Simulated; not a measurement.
cis-V(NHMe2)2Cl4 (C4H14Cl4N2V). The state is a doublet with charge 0. Geometry r2SCAN-D4/def2-SVP, basis def2-TZVP.

```json
{"run": "A", "HOMO (eV)": "-7.43", "LUMO (eV)": "-3.98"}
{"run": "B", "HOMO (eV)": "-7.02", "LUMO (eV)": "-4.15"}
{"run": "C", "HOMO (eV)": "-5.65", "LUMO (eV)": "-4.86"}
{"run": "D", "HOMO (eV)": "-4.95", "LUMO (eV)": "-4.69"}
```

B3LYP takes the VWN-RPA correlation. Single mean-field runs in def2-TZVP are fitted with def2-universal-jkfit. Another isomer (doublet) lies 0.37 eV lower at PBE0-D4/def2-TZVP; other spin states weren't run for this one.

HOMO and LUMO are taken over both spins.

Task: The runs used B3LYP, PBE, PBE0, r2SCAN. Estimate which is which.

Result: A PBE0 (25 % exact exchange); B B3LYP (20 % exact exchange); C r2SCAN (0 % exact exchange); D PBE (0 % exact exchange). Exact exchange lowers occupied and raises empty levels; among semilocal functionals meta-GGAs tend to open the gap a little, and such runs are hard to tell apart. The gap grows from 0.26 eV (PBE) to 3.44 eV (PBE0).

Timing: 4 timed runs behind this (inputs of 25 atoms) took 6 to 8.5 s of wall time each, on one NVIDIA H100 GPU, with 2 threads of AMD EPYC 7R13. The hosts and some GPUs were shared, and the program was a development build.
